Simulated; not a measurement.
Ionisation ladder of lead, from Pb44+ to Pb65+. Each ion is in the ground configuration listed by NIST, and IE = E(next ion) - E(this ion). Calculated with a radial shooting solver on a logarithmic mesh with Libxc functionals: Dirac Kohn-Sham, BLYP, spin-unpolarised, spherical densities, finite nucleus; open shells fill j = l - 1/2 first; Fermi nuclear charge, rms radius 5.5012 fm.

| species | configuration | E (hartree) | IE, Delta-SCF (eV) | -e(HOMO) (eV) | HOMO | <r> HOMO (bohr) | IE, NIST (eV) | kind | error (eV) |
|---|---|---|---|---|---|---|---|---|---|
| Pb44+ | [Kr] 4d2 | -19637.2128 | 2231.8 | 2199.4 | 4d3/2 | 0.356 | 2230 | theory | +1.8 |
| Pb45+ | [Kr] 4d1 | -19555.1950 | 2296.9 | 2264.3 | 4d3/2 | 0.353 | 2292 | theory | +4.9 |
| Pb46+ | [Kr] | -19470.7848 | 2547.3 | 2515.6 | 4p3/2 | 0.364 | 2543 | theory | +4.3 |
| Pb47+ | [Ar] 3d10 4s2 4p5 | -19377.1744 | 2610.7 | 2578.9 | 4p3/2 | 0.362 | 2605 | theory | +5.7 |
| Pb48+ | [Ar] 3d10 4s2 4p4 | -19281.2328 | 2674.4 | 2642.5 | 4p3/2 | 0.361 | 2671 | theory | +3.4 |
| Pb49+ | [Ar] 3d10 4s2 4p3 | -19182.9507 | 2738.3 | 2706.3 | 4p3/2 | 0.359 | 2735 | theory | +3.3 |
| Pb50+ | [Ar] 3d10 4s2 4p2 | -19082.3213 | 2976.9 | 2942.8 | 4p1/2 | 0.336 | 2965 | theory | +11.9 |
| Pb51+ | [Ar] 3d10 4s2 4p1 | -18972.9208 | 3045.3 | 3011.1 | 4p1/2 | 0.334 | 3036 | theory | +9.3 |
| Pb52+ | [Ar] 3d10 4s2 | -18861.0068 | 3228.2 | 3194.8 | 4s1/2 | 0.338 | 3211 | theory | +17.2 |
| Pb53+ | [Ar] 3d10 4s1 | -18742.3716 | 3295.2 | 3261.6 | 4s1/2 | 0.336 | 3282 | semi-emp. | +13.1 |
| Pb54+ | [Ar] 3d10 | -18621.2754 | 5415.9 | 5342.7 | 3d5/2 | 0.156 | 5414 | theory | +1.9 |
| Pb55+ | [Ar] 3d9 | -18422.2438 | 5563.3 | 5489.4 | 3d5/2 | 0.155 | 5555 | theory | +8.3 |
| Pb56+ | [Ar] 3d8 | -18217.7959 | 5712.1 | 5637.5 | 3d5/2 | 0.154 | 5703 | theory | +9.1 |
| Pb57+ | [Ar] 3d7 | -18007.8785 | 5862.4 | 5787.0 | 3d5/2 | 0.153 | 5862 | theory | +0.4 |
| Pb58+ | [Ar] 3d6 | -17792.4392 | 6014.1 | 5938.0 | 3d5/2 | 0.152 | 6015 | theory | -0.9 |
| Pb59+ | [Ar] 3d5 | -17571.4264 | 6167.1 | 6090.4 | 3d5/2 | 0.151 | 6162 | theory | +5.1 |
| Pb60+ | [Ar] 3d4 | -17344.7894 | 6447.3 | 6367.8 | 3d3/2 | 0.146 | 6442 | theory | +5.3 |
| Pb61+ | [Ar] 3d3 | -17107.8557 | 6607.3 | 6527.0 | 3d3/2 | 0.145 | 6597 | theory | +10.3 |
| Pb62+ | [Ar] 3d2 | -16865.0434 | 6768.6 | 6687.7 | 3d3/2 | 0.144 | 6767 | theory | +1.6 |
| Pb63+ | [Ar] 3d1 | -16616.3027 | 6931.2 | 6849.7 | 3d3/2 | 0.143 | 6924 | theory | +7.2 |
| Pb64+ | [Ar] | -16361.5855 | 7376.1 | 7306.2 | 3p3/2 | 0.166 | 7362 | theory | +14.1 |
| Pb65+ | [Ne] 3s2 3p5 | -16090.5201 | 7516.2 | 7446.1 | 3p3/2 | 0.165 | 7500 | theory | +16.2 |

Reference values: NIST Atomic Spectra Database (exp. = measured, semi-emp. = semi-empirical, theory = theoretical value adopted there). The ionisation energy per charge of the ion left behind rises most, in proportion, at Pb54+ ([Ar] 3d10), from 61.022 to 98.471 eV. Spin polarisation and multiplet splitting are left out, so open shells lie too high by an amount that depends on their filling.

Beside tabulated values, note that spin-unpolarised runs miss the spin-polarisation part of the exchange energy of open shells.

Time and hardware: 23 timed runs behind this needed 0.04 to 0.09 s of wall time each (median 0.06 s), on one thread (processor not recorded).
